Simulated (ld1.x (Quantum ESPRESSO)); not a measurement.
# Scattering properties, TM potential for Fe

```json
{
 "Element": "Fe (Z = 26)",
 "Generator": "ld1.x (Quantum ESPRESSO) 7.5",
 "Type": "norm-conserving Troullier–Martins (Kleinman–Bylander form)",
 "Functional": "BLYP",
 "Relativity": "non-relativistic",
 "Frozen core": "[Ar]",
 "Valence charge": "8",
 "Reference configuration": "3d6 4s1 4p0 (charge +1)",
 "Partial waves": "4p (bound, empty): rc 2.25 bohr; 3d (bound): rc 1.00 bohr; 4s (bound): rc 2.10 bohr",
 "Local potential": "the s channel",
 "Core correction": "a·sin(br)/r model core, default radius (core density twice the valence density)"
}
```

The phase is arctan(r·u′/u) with u = r·R(r), unwrapped; energies in Ry, scanned from -3 to 5 Ry. A pole is an energy at which the radial function vanishes at the test radius. The pseudo phase is shifted by a multiple of π to meet the all-electron one at the reference energy, and phase errors are pseudo minus all-electron; the curves can meet again beyond the range given. Levels narrower than the energy grid can be missing from the lists of poles.

Question: For each channel, where are the poles, and over which energies does the pseudopotential scatter like the atom?

Answer:

```csv
channel,radius (bohr),reference energy (Ry),"poles, all-electron","poles, pseudo",unbroken range about the reference energy with phases within 0.05 rad,phase error 1 Ry above the reference energy (rad)
s,2.46,-0.90,1.42,1.27,below 2.5,-0.007
p,2.46,-0.54,2.44,2.41,the whole range,-0.007
d,2.46,-1.19,"-1.03, 4.20",-1.02,below -0.1,+0.044
```

Phases in the s channel:

```json
{"E (Ry)": "-3.00", "all-electron": "1.236", "pseudo": "1.233"}
{"E (Ry)": "-2.76", "all-electron": "1.207", "pseudo": "1.204"}
{"E (Ry)": "-2.52", "all-electron": "1.171", "pseudo": "1.167"}
{"E (Ry)": "-2.28", "all-electron": "1.123", "pseudo": "1.120"}
{"E (Ry)": "-2.04", "all-electron": "1.058", "pseudo": "1.054"}
{"E (Ry)": "-1.80", "all-electron": "0.963", "pseudo": "0.960"}
{"E (Ry)": "-1.56", "all-electron": "0.818", "pseudo": "0.815"}
{"E (Ry)": "-1.32", "all-electron": "0.578", "pseudo": "0.575"}
{"E (Ry)": "-1.08", "all-electron": "0.178", "pseudo": "0.177"}
{"E (Ry)": "-0.84", "all-electron": "-0.350", "pseudo": "-0.350"}
{"E (Ry)": "-0.60", "all-electron": "-0.790", "pseudo": "-0.792"}
{"E (Ry)": "-0.36", "all-electron": "-1.061", "pseudo": "-1.065"}
{"E (Ry)": "-0.12", "all-electron": "-1.224", "pseudo": "-1.230"}
{"E (Ry)": "0.12", "all-electron": "-1.329", "pseudo": "-1.337"}
{"E (Ry)": "0.36", "all-electron": "-1.402", "pseudo": "-1.411"}
{"E (Ry)": "0.60", "all-electron": "-1.456", "pseudo": "-1.466"}
{"E (Ry)": "0.84", "all-electron": "-1.497", "pseudo": "-1.510"}
{"E (Ry)": "1.08", "all-electron": "-1.531", "pseudo": "-1.546"}
{"E (Ry)": "1.32", "all-electron": "-1.560", "pseudo": "-1.577"}
{"E (Ry)": "1.56", "all-electron": "-1.585", "pseudo": "-1.606"}
{"E (Ry)": "1.80", "all-electron": "-1.607", "pseudo": "-1.633"}
{"E (Ry)": "2.04", "all-electron": "-1.629", "pseudo": "-1.660"}
{"E (Ry)": "2.28", "all-electron": "-1.649", "pseudo": "-1.688"}
{"E (Ry)": "2.52", "all-electron": "-1.669", "pseudo": "-1.720"}
{"E (Ry)": "2.76", "all-electron": "-1.690", "pseudo": "-1.755"}
{"E (Ry)": "3.00", "all-electron": "-1.712", "pseudo": "-1.800"}
{"E (Ry)": "3.24", "all-electron": "-1.736", "pseudo": "-1.858"}
{"E (Ry)": "3.48", "all-electron": "-1.762", "pseudo": "-1.943"}
{"E (Ry)": "3.72", "all-electron": "-1.792", "pseudo": "-2.079"}
{"E (Ry)": "3.96", "all-electron": "-1.829", "pseudo": "-2.336"}
{"E (Ry)": "4.20", "all-electron": "-1.873", "pseudo": "-2.868"}
{"E (Ry)": "4.44", "all-electron": "-1.932", "pseudo": "-3.613"}
{"E (Ry)": "4.68", "all-electron": "-2.012", "pseudo": "-4.078"}
{"E (Ry)": "4.92", "all-electron": "-2.127", "pseudo": "-4.302"}
```

Run time: the calculation behind this took 1 s (wall time) on one thread (processor not recorded).
